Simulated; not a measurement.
An input meant for Ge(OH)H3 (GeOH₄) (charge 0, singlet; scaled by 0.92).

```yaml
crystal:
  periodic: [false, false, false]
  atoms:
    - {symbol: Ge, position_ang: [-0.060324, -0.113101, -0.388218]}
    - {symbol: O, position_ang: [-0.074219, -0.112030, 1.274154]}
    - {symbol: H, position_ang: [0.332840, 0.615393, 1.596097]}
    - {symbol: H, position_ang: [1.284902, -0.112708, -0.867612]}
    - {symbol: H, position_ang: [-0.748687, 1.035204, -0.885207]}
    - {symbol: H, position_ang: [-0.734520, -1.312750, -0.729213]}
basis:
  gaussian: {orbitals: def2-TZVP}
magnetization: {spin_polarized: true, initial_magnetization: 6}
hamiltonian: {xc: {name: PBE0}, dispersion: d3bj}
output: {forces: true}
```

```sh
$ dft run in.yaml --threads 4 --pin off --events-out ev --progress --plain --max-ram 3916MiB
```

It prints (some lines left out):

```
Functional definition: PBE0
728 factors; their error is unknown
mean field evaluation 1: about -58594.1368 eV, gradient 1.6e1 eV
mean field evaluation 2: about -58594.7541 eV, gradient 1.3e1 eV
mean field evaluation 4: about -58595.1554 eV, gradient 1.1e0 eV
mean field evaluation 8: about -58595.1759 eV, gradient 1.0e-1 eV
mean field evaluation 16: about -58595.4482 eV, gradient 9.9e-3 eV
mean field evaluation 32: about -58595.7907 eV, gradient 9.6e-6 eV
mean field -58595.79066757 eV, -2153.3555893797 hartree, gradient 9.6e-6 eV, S^2 12.010127; 6 other end points of the search recorded, 0 dependent functions left out
reference -58595.79069985 eV, -2153.3555905659 hartree; 25, 19 occupied and 78, 84 virtual orbitals, 728 factors
Total energy: -58595.85183025 eV, -2153.3578370669 hartree
Atom 0 at    -0.060324    -0.113101    -0.388218 Å, force    -0.478519    -0.908173    -3.828038 eV/Å
Atom 1 at    -0.074219    -0.112030     1.274154 Å, force    -3.433002    -5.954496     8.937043 eV/Å
Atom 2 at     0.332840     0.615393     1.596097 Å, force     3.443404     6.154062     2.776048 eV/Å
Atom 3 at     1.284902    -0.112708    -0.867612 Å, force     6.361799    -0.573543    -2.800241 eV/Å
Atom 4 at    -0.748687     1.035204    -0.885207 Å, force    -3.741117     5.126555    -2.887515 eV/Å
Atom 5 at    -0.734520    -1.312750    -0.729213 Å, force    -2.152564    -3.844404    -2.197297 eV/Å
Dipole moment:     0.004909     0.012551     0.235183 e Å
```

Task: Something in this input is off. What?

Result: The spin is set far too high (6 unpaired electrons typed, 0 in the singlet as meant). Self-consistency was reached. The result belongs to that input, not to the species as meant.

The run behind this (6 atoms in its input) took 4.1 s (wall time) on 4 threads of Arm Neoverse V2. The host was shared, so the time is rough. The program was a development build.
